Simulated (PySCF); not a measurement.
Structure with atom numbers: `[CH3:1][c:2]1[cH:3][c:4]2[s:5][cH:6][cH:7][c:8]2[nH:9]1`. Each H is labelled by its parent atom.

Geometry: GFN2-xTB; GIAO shifts from PySCF 2.14.0 with density-fitted response routines, gas phase, non-relativistic, averaged over equivalent atoms.

At B97-D/def2-SVP (165 basis functions, 32 s wall time on 1 thread of an Arm Neoverse V1, shared host):
```json
{"atoms": "C8", "δ (ppm)": "127.5"}
{"atoms": "C4", "δ (ppm)": "124.3"}
{"atoms": "C2", "δ (ppm)": "120.7"}
{"atoms": "C6", "δ (ppm)": "116.3"}
{"atoms": "C7", "δ (ppm)": "98.7"}
{"atoms": "C3", "δ (ppm)": "92.9"}
{"atoms": "C1", "δ (ppm)": "14.9"}
{"atoms": "N9", "δ (ppm)": "134.9"}
{"atoms": "H(N9)", "δ (ppm)": "7.02"}
{"atoms": "H(C7)", "δ (ppm)": "6.33"}
{"atoms": "H(C6)", "δ (ppm)": "6.29"}
{"atoms": "H(C3)", "δ (ppm)": "5.88"}
{"atoms": "H(C1)", "δ (ppm)": "2.25"}
```

Scale: TMS for $^{13}$C (σref 190.99), $^{1}$H (σref 31.91); $^{15}$N (σref 266.23) vs NH3 (reference shieldings calculated alike).

Q: Estimate the result of repeating the calculation with PBE0/pcSseg-1.

A: 
```json
{"atoms": "C8", "δ at PBE0/pcSseg-1": "141.2", "change": "+13.7"}
{"atoms": "C4", "δ at PBE0/pcSseg-1": "134.1", "change": "+9.8"}
{"atoms": "C2", "δ at PBE0/pcSseg-1": "134.1", "change": "+13.4"}
{"atoms": "C6", "δ at PBE0/pcSseg-1": "129.6", "change": "+13.3"}
{"atoms": "C7", "δ at PBE0/pcSseg-1": "113.1", "change": "+14.4"}
{"atoms": "C3", "δ at PBE0/pcSseg-1": "104.9", "change": "+12.0"}
{"atoms": "C1", "δ at PBE0/pcSseg-1": "16.1", "change": "+1.2"}
{"atoms": "N9", "δ at PBE0/pcSseg-1": "154.3", "change": "+19.4"}
{"atoms": "H(N9)", "δ at PBE0/pcSseg-1": "7.46", "change": "+0.44"}
{"atoms": "H(C7)", "δ at PBE0/pcSseg-1": "6.86", "change": "+0.53"}
{"atoms": "H(C6)", "δ at PBE0/pcSseg-1": "6.84", "change": "+0.55"}
{"atoms": "H(C3)", "δ at PBE0/pcSseg-1": "6.35", "change": "+0.47"}
{"atoms": "H(C1)", "δ at PBE0/pcSseg-1": "2.48", "change": "+0.23"}
```

Chemical shifts δ = σref − σ; TMS for $^{13}$C (186.93 ppm), $^{1}$H (31.72 ppm); NH3 for $^{15}$N (267.73 ppm), all at this level.

The largest change is at N9 (pyrrole-type ring nitrogen). Cost: 195 basis functions, 44 s wall time on 1 thread of an Arm Neoverse V1, shared host. The order of the carbon signals changes between the two levels.

Experimental scales use liquid or dissolved standards, which lie at an offset from isolated NH3 (liquid NH3: subtract about 20 ppm).
